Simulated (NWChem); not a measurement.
|  | SMILES | formula | geometry optimised at |
|---|---|---|---|
| A | [BeH][O]C | CH4BeO | PBE-D3(BJ)/def2-SVP |
| B | [SnH3][CH3] | CH6Sn | PBE0/def2-SVP |
| C | CB(O)S | CH5BOS | B3LYP/6-31G* (spherical d) |
| D | [NH2][Be][GeH3] | BeGeNH5 | B3LYP/6-31G* (spherical d) |

Problem. Rank by dipole moment, lowest first, as NWChem gives it at PBE/def2-TZVP; def2 core potentials past Kr. Flexible species stand in one conformer each, which need not be the lowest.

Solution. B (0.80 D), A (1.72 D), C (2.09 D), D (2.56 D)
